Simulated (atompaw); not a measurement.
# Sb: PAW (atompaw) pseudisation with PBE, scalar-relativistic reference atom.

```
Element                 : antimony
Generator               : atompaw 4.2.0.5
Type                    : PAW
Functional              : PBE
Relativity              : scalar-relativistic
Frozen core             : [Kr] 4d10
Valence charge          : 5
Reference configuration : 5s2 5p2 (charge +1)
Partial waves           : 5s (bound): rc 1.95 bohr; 5s channel at 2.95 Ry: rc 1.95 bohr; 5p (bound): rc 2.05 bohr; 5p channel at 0.55 Ry: rc 2.05 bohr; 5d channel at 0.15 Ry: rc 2.05 bohr
Local potential         : troulliermartins scheme with l = 3 at 1 Ry, radius 2.05 bohr
Core correction         : smooth core density matched at 1.50 bohr
Augmentation charge     : sinc compensation charge, radius 1.75 bohr; PAW radius 2.05 bohr; waves and projectors: modrrkj vanderbiltortho
```

All-electron outer shells of the reference configuration (PBE, scalar-relativistic, ld1.x):

```json
{"shell": "5s", "level (eV)": "-20.64", "outermost node (bohr)": "0.95", "outermost maximum (bohr)": "1.88"}
{"shell": "5p", "level (eV)": "-11.99", "outermost node (bohr)": "1.04", "outermost maximum (bohr)": "2.24"}
```

Task: Does the generator finish with these settings?

Result: No. atompaw 4.2.0.5 stopped with "atompaw: The overlap operator has at least one negative eigenvalue!": the overlap operator built from these waves and projectors is not positive definite.

The atompaw run behind this lasted 2.7 s of wall time on one thread (processor not recorded).
